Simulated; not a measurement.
Candidate structures and what became of them. [SnH3]+. Multiplicity 1 throughout.

The numbers are results of frozen-core CCSD(T)/def2-TZVP with def2 ECPs, restricted, not measurements.

```
                               start  first stationary point              final structure  point group  ΔE (kcal/mol)
-  ---------------------------------  ----------------------  ---------------------------  -----------  -------------
A  pyramidal, angles summing to 284°                 minimum  same bonds, trigonal planar          D3h            0.0
B                    trigonal planar                 minimum  same bonds, trigonal planar          D3h            0.0
C                           T-shaped                 minimum  same bonds, trigonal planar          D3h            0.0
```

ΔE is the electronic energy of the final structure above the lowest one found. Bonds are judged by distance (1.2 times the sum of covalent radii, 1.32 for bridging hydrogen, 1.5 where pieces are held stiffly; atoms across a flat four-ring of two O, N, S or halogen bridges, and doubly bridged s-block atoms, are not joined). An optimiser finds the nearest stationary point, so a lower structure may exist.
Frozen orbitals beyond the core potentials: 4.
